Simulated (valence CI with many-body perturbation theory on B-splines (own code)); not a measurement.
Fr⁸¹⁺: what the settings do

Calculated by relativistic CI+MBPT: four valence electrons over a frozen Dirac-Fock core [He], radial functions for each j: 6 s, 6 p, 5 d, 3 f, 1 g, with the one-electron correlation potential Σ1, the two-electron term Σ2, the three-electron term Σ3, Breit, model QED; selected CI, second order for the rest, scaled by the run's own slope (own B-spline code, finite nucleus).

No measured spectrum was set against this ion. As an estimate, large intervals hold to a few tenths of a per cent, small ones and those within an open d or f shell to about a per cent.

The reference run has the lowest level (2s^2 2p1/2^2) J=0 and an ionisation energy of 27065.9 eV. Its largest variational space holds 7332 state functions.

Levels are named by their leading jj configuration (3d3/2^4 stands for four electrons in 3d with j = 3/2), which in mixed levels can hold well under half, so a name can repeat and another be missing. Letters in brackets count levels of one name in rising energy.

Changed runs:
A. core polarisation of operators on → off
B. correlating orbitals by l 3 3 3 2 1 → 6 6 2 3 2; highest l with Σ1, explicit Σ2 and valence Breit (higher l get mean screening factors) 3 → 0
C. core polarisation of operators on → off; hole-hole ladder in Σ2 on → off
D. correlating orbitals by l 3 3 3 2 1 → 2 2 1 1 0; natural orbitals for correlation on → off (bad on purpose)

Excitation energies of the reference run in eV, and shifts in cm⁻¹:

| Level | Reference | A | B | C | D |
| --- | --- | --- | --- | --- | --- |
| (2s^2 2p1/2 2p3/2) J=1 | 3034.9 | 0 | +14314 | -64 | -6667 |
| (2s^2 2p1/2 2p3/2) J=2 | 3052.4 | 0 | +123851 | -64 | -5493 |
| (2s 2p1/2^2 2p3/2) J=2 | 3434.2 | 0 | +1666 | -271 | -4467 |
| (2s 2p1/2^2 2p3/2) J=1 | 3544.3 | 0 | -44629 | -271 | +425 |
| (2s^2 2p3/2^2) J=2 | 6127.1 | 0 | +52698 | -86 | -9905 |
| (2s^2 2p3/2^2) J=0 | 6207.3 | 0 | -70287 | +5.7 | -8112 |
| (2s 2p1/2 2p3/2^2) J=2 [a] | 6435.9 | 0 | -25170 | -340 | -12135 |
| (2s 2p1/2 2p3/2^2) J=3 | 6482.6 | 0 | +150247 | -340 | -9317 |
| (2s 2p1/2 2p3/2^2) J=0 | 6569.4 | 0 | -122999 | -245 | -6020 |
| (2s 2p1/2 2p3/2^2) J=1 [a] | 6597.4 | 0 | -42133 | -338 | -5793 |
| (2s 2p1/2 2p3/2^2) J=2 [b] | 6603.8 | 0 | +60770 | -340 | -4126 |
| (2s 2p1/2 2p3/2^2) J=1 [b] | 6610.1 | 0 | -50084 | -247 | -4856 |
| Ionisation energy (eV) | 27065.9 | 0 | +17.0 | -0.0078 | -2.2 |

No effect on these energies: A.

Timing: 5 timed runs behind this took 10 to 16 s of wall time each (median 12 s), on one thread of Intel Xeon Platinum 8175M (Skylake/Cascade Lake). The hosts were shared with other jobs.
